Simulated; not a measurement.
`[F][Ga]([F])[Cl]` and `C[O][Ga]([F])[F]` differ in one atom or group.

PBE0-D4/def2-TZVP geometries, multiplicity 1. Each molecule was computed in one conformer, which needn't be the lowest.

Scalar relativity is left out up to krypton.

| property | `[F][Ga]([F])[Cl]` |
| --- | --- |
| HOMO–LUMO gap (PBE0/def2-TZVPP) / eV | 7.95 |
| size of the dipole moment (PBE/def2-TZVPP) / D | 0.95 |
| LUMO energy (PBE0/def2-TZVPP) / eV | -2.14 |
| HOMO–LUMO gap (PBE/def2-TZVPP) / eV | 5.45 |
| LUMO energy (B3LYP/def2-TZVPP) / eV | -2.53 |
| HOMO energy (PBE/def2-TZVPP) / eV | -8.58 |

Give the same properties after the change, and the shifts. (Estimate.)

The program gave:
```
                                      property  `C[O][Ga]([F])[F]`  shift
          HOMO–LUMO gap (PBE0/def2-TZVPP) / eV                7.07  -0.88
size of the dipole moment (PBE/def2-TZVPP) / D                2.21   1.26
            LUMO energy (PBE0/def2-TZVPP) / eV               -1.68   0.46
           HOMO–LUMO gap (PBE/def2-TZVPP) / eV                4.49  -0.96
           LUMO energy (B3LYP/def2-TZVPP) / eV               -2.08   0.45
             HOMO energy (PBE/def2-TZVPP) / eV               -7.17   1.41
```

With PBE0 the HOMO rises by 1.35 eV and the LUMO rises by 0.46 eV, so the gap narrows by about 0.89 eV. PBE moves the HOMO by 1.41 eV and ωB97M-V by 1.24 eV. The zero-point energy changes by 106.4 kJ/mol with +12 modes. Dipoles are sizes alone; their direction can turn.

B3LYP here is the variant with VWN-RPA as its local correlation; programs differ in this.

Positive LUMOs are unbound, so they and the gaps depend on the basis.

Wall times of runs on species here (4 to 8 atoms): PBE0-D4/def2-TZVPP single point (2 runs), 1.7 to 7 s each; B97M-V/def2-TZVPP single point (2 runs), 3.7 to 15 s each; wB97M-V/def2-TZVPP single point (2 runs), 6 to 22 s each; PBE0-D4/def2-TZVP relaxation (2 runs), 11 s to 2 min each; PBE0-D4/def2-TZVP vibrational analysis (2 runs), 40 s to 5.2 min each. They ran on 2 to 4 threads of AMD EPYC 7R13 (where recorded). Some hosts were shared, and the program was a development build.
